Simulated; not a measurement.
Results of a calculation; reference values are marked as such.
Bk III, configuration [Rn] 5f9. Level of theory: Dirac Kohn-Sham, BLYP, spin-unpolarised, spherical densities, finite nucleus; open shells fill j = l - 1/2 first; Fermi nuclear charge, rms radius 5.82 fm (estimated from 0.836 A^(1/3) + 0.57 fm) (a radial shooting solver on a logarithmic mesh with Libxc functionals).

Spin-orbit splittings of the eigenvalues, e(l+1/2) - e(l-1/2), with zeta = 2 splitting/(2l+1) and mean radii in bohr:

| shell | occ. | splitting (eV) | zeta (eV) | <r> j=l-1/2 | <r> j=l+1/2 |
|---|---|---|---|---|---|
| 2p | 6 | 4997 | 3332 | 0.04176 | 0.05270 |
| 3p | 6 | 1167 | 778.2 | 0.1271 | 0.1467 |
| 3d | 10 | 229.4 | 91.77 | 0.1260 | 0.1317 |
| 4p | 6 | 312.4 | 208.3 | 0.2909 | 0.3288 |
| 4d | 10 | 56.35 | 22.54 | 0.3234 | 0.3344 |
| 4f | 14 | 15.33 | 4.380 | 0.3190 | 0.3243 |
| 5p | 6 | 78.63 | 52.42 | 0.6219 | 0.7023 |
| 5d | 10 | 11.69 | 4.676 | 0.7746 | 0.8026 |
| 5f | 9 | 1.457 | 0.4162 | 1.214 | 1.260 |
| 6p | 6 | 12.14 | 8.095 | 1.490 | 1.755 |
| 6d | 0 | 0.7057 | 0.2823 | 2.669 | 2.800 |
| 7p | 0 | 1.557 | 1.038 | 3.971 | 4.491 |

Run time: the run behind this needed 0.29 s (wall time) on one thread (processor not recorded).
